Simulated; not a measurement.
Reaction (formal exchange of groups at the Si–C bond): `OC[SiH](Cl)[SeH]` + CH₄ → `C[SiH](Cl)[SeH]` + CH₃OH

Calculated with an electronic-structure code (gas phase, PBE0-D4/def2-TZVP geometries, no zero-point term in ΔE). CCSD(T)/CBS is the MP2 limit (def2-TZVPP, def2-QZVPP) plus CCSD(T) − MP2 in def2-TZVPP, frozen cores. This one scheme is used for every species. Functionals use def2-TZVPP. For Se outer-core shells are correlated without core-valence functions, which leaves a few kJ/mol of doubt a bond. Scalar relativity is left out up to krypton. Each species was taken in one conformer, which may not be the lowest.

(1) Is it downhill or uphill in electronic energy at CCSD(T)/CBS, and by how much? (Estimate.)

(2) What do these levels give: BLYP-D4, r2SCAN-D4, ωB97X-V, HF/def2-SVP, HF/def2-TZVPP, MP2/def2-TZVPP? (Best estimate.)

Largest T1 diagnostic among the species: 0.010.

## Answers

(1) The program gave: Downhill: ΔE = -16.1 kJ/mol.

(2) The calculation gave: BLYP-D4 -7.9, r2SCAN-D4 -12.0, ωB97X-V -15.0, HF/def2-SVP -22.4, HF/def2-TZVPP -23.6, MP2/def2-TZVPP -16.2 kJ/mol.

Leaving LDA and LC-ωPBE aside and taking each functional with its dispersion term where it has one, the values, not all of them listed here, spread over 9.5 kJ/mol, from PBE-QIDH to BLYP-D4. From BLYP to BHLYP (50 % exact exchange), in def2-TZVPP and without D4, ΔE moves by −7.1 kJ/mol.

Wall-clock times of runs on species here (5 to 10 atoms): BLYP-D4/def2-TZVPP single point (4 runs), 0.25 to 2.7 s each; PBE0-D4/def2-TZVP vibrational analysis (4 runs), 1.7 s to 3.7 min each. They ran on 2 to 4 threads of Arm Neoverse V1 or Intel Xeon Platinum 8581C (where recorded). Some hosts were shared with other jobs. The program was a development build.
